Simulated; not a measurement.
Reactions of `NBN`.

Calculated with an electronic-structure code (gas phase, PBE0-D4/def2-TZVP geometries, no zero-point term in ΔE). CBS: MP2 limit from def2 TZ/QZ plus the TZ coupled-cluster correction, frozen cores. This one scheme is used for every species, atoms too. Functionals use def2-TZVPP. No spin–orbit coupling; open shells (•) take unrestricted orbitals. Spin–orbit coupling would lower the free atoms: a little for B, F. Bonds to Se are less sure, by a few kJ/mol each and by 10 to 20 or more in all where they break to atoms, as the def2 sets lack core-valence functions. Scalar relativity is left out up to krypton. One conformer a species, not always the lowest.

```json
{"reaction": "`NBN` + F• → `N[B]N`• + H–F", "CCSD(T)/CBS(def2) (eV)": "-1.25"}
{"reaction": "`NBN` → `N[B]N`• + H•", "CCSD(T)/CBS(def2) (eV)": "4.93"}
{"reaction": "`NBN` + `C1=CC1` → `NBC1C=C1` + NH₃", "CCSD(T)/CBS(def2) (eV)": "0.82"}
{"reaction": "`NBN` + dimethylamine → `CN(C)BN` + NH₃", "CCSD(T)/CBS(def2) (eV)": "?"}
{"reaction": "`NBN` + H• → `N[B]N`• + H₂", "CCSD(T)/CBS(def2) (eV)": "?"}
{"reaction": "`NBN` + CH₃NH₂ → `CNBN` + NH₃", "CCSD(T)/CBS(def2) (eV)": "-0.07"}
{"reaction": "`NBN` + silanol → `NBO[SiH3]` + NH₃", "CCSD(T)/CBS(def2) (eV)": "?"}
{"reaction": "`NBN` + H₂Se → `NB[SeH]` + NH₃", "CCSD(T)/CBS(def2) (eV)": "0.26"}
{"reaction": "`NBN` + propane → `CC(C)BN` + NH₃", "CCSD(T)/CBS(def2) (eV)": "0.99"}
{"reaction": "`NBN` → B• + 5 H• + 2 N•", "CCSD(T)/CBS(def2) (eV)": "30.61"}
```

Task: Fill in the missing values. (Best estimate.)

Result: the program gave: `NBN` + dimethylamine → `CN(C)BN` + NH₃: -0.12 eV; `NBN` + H• → `N[B]N`• + H₂: +0.16 eV; `NBN` + silanol → `NBO[SiH3]` + NH₃: -0.33 eV.

Largest T1 diagnostic: 0.014, for B•.

Wall times of runs on species here (2 to 15 atoms): PBE0-D4/def2-TZVPP single point (17 runs), 0.05 to 3.8 s each; PBE0-D4/def2-TZVP vibrational analysis (17 runs), 0.15 s to 3.7 min each. They ran on 2 to 4 threads of various AMD EPYC and Arm Neoverse processors (where recorded). Some hosts were shared with other jobs. The program was a development build.
